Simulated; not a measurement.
C2H4BNO can be A, `BC(=O)N=C`, or B, `B1C=NCO1`.

Calculated with an electronic-structure code (gas phase, PBE0-D4/def2-TZVP geometries, no zero-point term in ΔE). CCSD(T)/CBS is the MP2 limit (def2-TZVPP, def2-QZVPP) plus CCSD(T) − MP2 in def2-TZVPP, frozen cores. DFT in def2-TZVPP. B3LYP here is the variant with VWN-RPA as its local correlation; programs differ in this. Close contacts that the SMILES don't draw, and that count in the energies: O···B 1.66 Å in `BC(=O)N=C`.

A:

```xyz
9

B     0.7853    1.4814   -0.7354
C    -0.0328    0.4565    0.0609
O     0.4446    1.2914    0.8750
N    -0.8871   -0.5043    0.2963
C    -0.8191   -1.7377    0.5192
H     1.9094    1.1863   -1.0162
H     0.2079    2.3990   -1.2358
H     0.1314   -2.2657    0.6102
H    -1.7397   -2.3069    0.6259
```

B:

Z-matrix (Å, degrees):
```
C
O 1 1.424
N 1 1.427 2 109.8
H 1 1.094 2 109.0 3 -120.8
H 1 1.094 2 109.0 3 120.8
B 2 1.354 1 108.0 3 -0.0
C 3 1.282 1 108.4 2 0.0
H 6 1.190 2 121.5 1 -180.0
H 7 1.087 3 118.7 1 -180.0
```

**Question.** Which isomer does CCSD(T)/CBS put lower? Give the gap. (Best estimate.)

**Answer.** The calculation gave: B, by 232.8 kJ/mol.

**Question.** Give E(B) − E(A) in kJ/mol with ωB97M-V, MP2/def2-TZVPP, PBE-D4, B2PLYP, r2SCAN-D4, B3LYP-D4, LDA (SPW92). (Best estimate.)

**Answer.** The program gave: ωB97M-V -221.2, MP2/def2-TZVPP -231.7, PBE-D4 -193.5, B2PLYP -214.9, r2SCAN-D4 -206.6, B3LYP-D4 -206.5, LDA (SPW92) -213.4. None reverses the order clearly.

**Question.** Does the order hold for the free energy at 298.15 K (harmonic terms from PBE0-D4)? (An estimate is asked.)

**Answer.** The program gave: Yes: G(B) − G(A) = -213.4 kJ/mol.

Largest T1 diagnostic: 0.018.

From PBE to PBE0 (25 % exact exchange), in def2-TZVPP and without D4, E(B) − E(A) moves by −24.0 kJ/mol. At CCSD(T), def2-SVP lies +8.6 kJ/mol from the extrapolated value and def2-TZVPP +4.0 kJ/mol.

Wall times of runs on species here (9 atoms): PBE-D4/def2-TZVPP single point (2 runs), 2.4 to 3.1 s each; CCSD(T)/def2-SVP single point (2 runs), 4.1 to 4.6 s each; r2SCAN-D4/def2-TZVPP single point (2 runs), 4.5 to 6 s each; wB97M-V/def2-TZVPP single point (2 runs), 11 to 13 s each; PBE0-D4/def2-TZVP relaxation (2 runs), 27 to 45 s each; PBE0-D4/def2-TZVP vibrational analysis (2 runs), 1.9 to 2.4 min each. They ran on 2 threads of Arm Neoverse V1 or Arm Neoverse V2. The hosts were shared, and the program was a development build.
